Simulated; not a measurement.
Question: Md75+, configuration [Ar] 3d8 (the NIST ground configuration). Method: scalar-relativistic Kohn-Sham, PBE, spin-polarised, spherical densities, finite nucleus; open shells are filled with parallel spins first (spin-orbit coupling, left out, can overturn this in heavy ions); Fermi nuclear charge, rms radius 5.89 fm (estimated from 0.836 A^(1/3) + 0.57 fm); computed with a radial shooting solver on a logarithmic mesh with Libxc functionals. Some entries of the table are withheld. Estimate them.

orbital,occ.,eigenvalue (hartree),<r> (bohr)
1s up,1,-5581.549,0.01180
1s down,1,-5581.544,0.01180
2s up,1,-1246.504,0.04935
2s down,1,-1246.092,0.04934
2p up,3,-1038.212,0.04730
2p down,3,-1037.838,0.04728
3s up,1,-460.5525,0.1248
3s down,1,-459.9925,0.1249
3p up,3,(1),0.1298
3p down,3,(2),0.1299
3d up,5,-362.8369,0.1176
3d down,3,-362.1803,0.1177

Answer: 
(1) 3p up eigenvalue (hartree): -402.6018
(2) 3p down eigenvalue (hartree): -402.0733

Time and hardware: the run behind this took 0.13 s of wall time on one thread (processor not recorded).
